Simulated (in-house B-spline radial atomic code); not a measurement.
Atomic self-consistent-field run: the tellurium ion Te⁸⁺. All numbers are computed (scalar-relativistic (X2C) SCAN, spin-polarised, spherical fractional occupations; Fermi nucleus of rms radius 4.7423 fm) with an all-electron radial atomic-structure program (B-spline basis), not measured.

Command:
```bash
python run_scf.py task.json out
```
Settings (nuclear radius in fm, mass in u):
```
Z                52
configuration    [Kr] 4d8
hamiltonian      x2c
method           scan,scan
spin_polarised   True
nucleus          fermi
rms_radius       4.7423
atomic_mass      129.90622
speed_of_light   137.035999084
```

Output (hartree, bohr):
```
 radial grid: 65 intervals, B-splines of order 8, outer radius 11.954 bohr

 iter        energy (Eh)    residual
    1       -6776.131285    1.78e-01
    2       -6776.141462    1.73e-03
    3       -6776.141464    9.15e-04
    4       -6776.141464    4.83e-04
    5       -6776.141464    2.58e-05
    6       -6776.141464    2.63e-06
    7       -6776.141464    2.53e-07

 total energy                     -6776.14146
 kinetic                            7168.0289
 electron-nucleus                 -16259.9014
 Hartree                            2489.7320
 exchange-correlation               -174.0009

 orbital      occ     eigenvalue          <r>       <r^2>       <1/r>       r_max
 1s up      1.000     -1166.8215    0.0272157   0.0010138     58.2808     0.01722
 1s down    1.000     -1166.8204    0.0272156  0.00101379     58.2809     0.01722
 2s up      1.000      -183.5783     0.119249   0.0168378      13.271      0.1012
 2s down    1.000      -183.5522     0.119245   0.0168368     13.2717      0.1012
 2p up      3.000      -165.2667     0.104468   0.0133398     12.2487     0.08095
 2p down    3.000      -165.2444     0.104461   0.0133382     12.2494     0.08094
 3s up      1.000       -40.5100       0.3209    0.117871     4.68258       0.292
 3s down    1.000       -40.4984     0.320884    0.117839     4.68174      0.2921
 3p up      3.000       -34.4922     0.319215    0.118313     4.35827      0.2857
 3p down    3.000       -34.4772     0.319175    0.118257     4.35781      0.2858
 3d up      5.000       -25.3809     0.296391    0.104047     4.09322       0.238
 3d down    5.000       -25.3543     0.296362    0.103996     4.09281      0.2381
 4s up      1.000       -10.6742     0.754348    0.640945     1.86846      0.6986
 4s down    1.000       -10.5644      0.75431    0.641095     1.86949      0.6981
 4p up      3.000        -8.7575     0.800847    0.727244     1.70628      0.7323
 4p down    3.000        -8.6476     0.801255    0.728343     1.70624      0.7319
 4d up      5.000        -5.8962     0.898141     0.92978     1.46489      0.7897
 4d down    3.000        -5.7899     0.900827    0.936435     1.46204      0.7893
```


One-electron X2C: radii and densities carry no picture-change correction, so inner-shell <1/r> comes out high (for 1s by about 2 % at Z = 33, 5 % at 54, 10 % at 75, 30 % at 118) and <r> low.

The calculation behind this took 0.26 s (wall time) on one thread (processor not recorded).
